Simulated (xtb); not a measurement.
BaCl2, charge +1, doublet, geometry from GFN2-xTB (such geometries of metal compounds can be far from the true shape) (a state made from the parent by changing its charge; the spin is typed, not shown lowest).

The xtb input:
```
$ xtb mol.xyz --gfn 2 --chrg 1 --uhf 1 --alpb toluene --json

# file mol.xyz
3

Ba     0.44228430     0.52411127     0.57675849
Cl     0.23375230    -0.64466575    -1.88645350
Cl    -1.69068882    -1.08181843    -0.01345681
```

Task: Predict the partial charges in atom order from GFN2-xTB with ALPB(toluene) (xtb).

Result: Ba1 0.76, Cl2 0.12, Cl3 0.12

Task: Predict the total energy from GFN2-xTB with ALPB(toluene).

Result: -9.222096 Ha
